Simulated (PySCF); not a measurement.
## How the method moves the HOMO and LUMO of allyl acetate

Compound: allyl acetate, C5H8O2.
Geometry (PBE0-D3(BJ)/def2-SVP, Å), atoms numbered from 1 in this order:
```xyz
15
C5H8O2 angstrom
C      2.7359    0.6730   -0.2933
C      1.8958   -0.1881   -0.8660
C      0.9630   -1.0752   -0.1057
O     -0.4005   -0.7602   -0.3993
C     -0.9622    0.2073    0.3441
C     -2.3622    0.5070   -0.1070
O     -0.4049    0.7542    1.2583
H      2.7793    0.7891    0.7940
H      3.4052    1.2992   -0.8892
H      1.8502   -0.2689   -1.9588
H      1.1356   -0.9903    0.9769
H      1.0810   -2.1245   -0.4140
H     -3.0427    0.4041    0.7499
H     -2.6797   -0.1522   -0.9229
H     -2.4097    1.5556   -0.4345
```

Basis pcSseg-1 throughout (PySCF), one geometry. One conformer (not necessarily the lowest) at the PBE0-D3(BJ)/def2-SVP geometry, without solvent, vibrations or thermal averaging.

**Question.** How do the orbital energies, the gap and the dipole change with the method?

**Answer.** 
```json
{"method": "OPBE", "kind": "GGA", "HOMO (eV)": "-6.13", "LUMO (eV)": "-1.04", "gap (eV)": "5.09", "μ (D)": "1.55", "SCF cycles": "18"}
{"method": "PBE", "kind": "GGA", "HOMO (eV)": "-6.19", "LUMO (eV)": "-1.16", "gap (eV)": "5.02", "μ (D)": "1.57", "SCF cycles": "17"}
{"method": "BP86", "kind": "GGA", "HOMO (eV)": "-6.31", "LUMO (eV)": "-1.25", "gap (eV)": "5.06", "μ (D)": "1.59", "SCF cycles": "16"}
{"method": "KT2", "kind": "GGA", "HOMO (eV)": "-6.34", "LUMO (eV)": "-1.14", "gap (eV)": "5.21", "μ (D)": "1.55", "SCF cycles": "17"}
{"method": "PBE0", "kind": "global hybrid", "HOMO (eV)": "-7.73", "LUMO (eV)": "-0.08", "gap (eV)": "7.64", "μ (D)": "1.61", "SCF cycles": "14"}
{"method": "mPW1PW91", "kind": "global hybrid", "HOMO (eV)": "-7.76", "LUMO (eV)": "-0.09", "gap (eV)": "7.66", "μ (D)": "1.62", "SCF cycles": "14"}
{"method": "BHandHLYP", "kind": "global hybrid", "HOMO (eV)": "-8.79", "LUMO (eV)": "1.12", "gap (eV)": "9.92", "μ (D)": "1.67", "SCF cycles": "13"}
{"method": "wB97X-D", "kind": "range-separated hybrid", "HOMO (eV)": "-9.62", "LUMO (eV)": "1.76", "gap (eV)": "11.38", "μ (D)": "1.63", "SCF cycles": "14"}
```

The HOMO spans 3.49 eV, from OPBE down to wB97X-D, and the gap runs from 5.02 eV (PBE) to 11.38 eV (wB97X-D). Over the methods OPBE (0 %), PBE (0 %), BP86 (0 %), KT2 (0 %), PBE0 (25 %), mPW1PW91 (25 %), BHandHLYP (50 %), a straight line through the gap against the share of exact exchange rises by 0.98 eV for each 10 % (correlation coefficient 0.999). The dipole ranges from 1.55 D (KT2) to 1.67 D (BHandHLYP). This basis has no diffuse functions.

The vertical ΔSCF ionisation energy at PBE0/def2-SVPD is 9.71 eV; −ε(HOMO) comes closest to it with wB97X-D (9.62 eV).

Timing: 9 timed runs behind this (inputs of 15 atoms) needed 13 s to 3.7 min of wall time each (median 21 s), on one thread (processor not recorded). Among them: BHandHLYP/pcSseg-1 NMR shielding, 13 s; mPW1PW91/pcSseg-1 NMR shielding, 13 s; wB97X-D/pcSseg-1 NMR shielding, 21 s; KT2/pcSseg-1 NMR shielding, 22 s; PBE/pcSseg-1 NMR shielding, 22 s; TDDFT PBE0/def2-SVPD, 3.7 min. The times give a sense of scale, and aren't a controlled comparison.
